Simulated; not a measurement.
Species: Rn0.5+. Configuration: [Hg] 6p(1/2: 2, 3/2: 3.5) (fractional occupations, a model configuration). Calculated with a radial shooting solver on a logarithmic mesh with Libxc functionals: Dirac Kohn-Sham, PBE, spin-unpolarised, spherical densities, point nucleus.

Unscreened Slater integrals over Kohn-Sham orbitals (cm^-1). Large and small components are both included.

F0(6p3/2,6p3/2): 78868
F2(6p3/2,6p3/2): 42465
F0(6p3/2,6p1/2): 83867
G2(6p3/2,6p1/2): 43351
F0(6p3/2,6s1/2): 89053
G1(6p3/2,6s1/2): 51410
F0(6p3/2,5d5/2): 98204
F2(6p3/2,5d5/2): 29503
G1(6p3/2,5d5/2): 9374.7
G3(6p3/2,5d5/2): 8473.3
F0(6p1/2,6p1/2): 90281
F0(6p1/2,6s1/2): 97219
G1(6p1/2,6s1/2): 64999
F0(6p1/2,5d5/2): 110380
G3(6p1/2,5d5/2): 13571
F0(6s1/2,6s1/2): 106460
F0(6s1/2,5d5/2): 126050
G2(6s1/2,5d5/2): 24604
F0(5d5/2,5d5/2): 181030
F2(5d5/2,5d5/2): 95452
F4(5d5/2,5d5/2): 64362

The calculation behind this needed 0.24 s of wall time on one thread (processor not recorded).
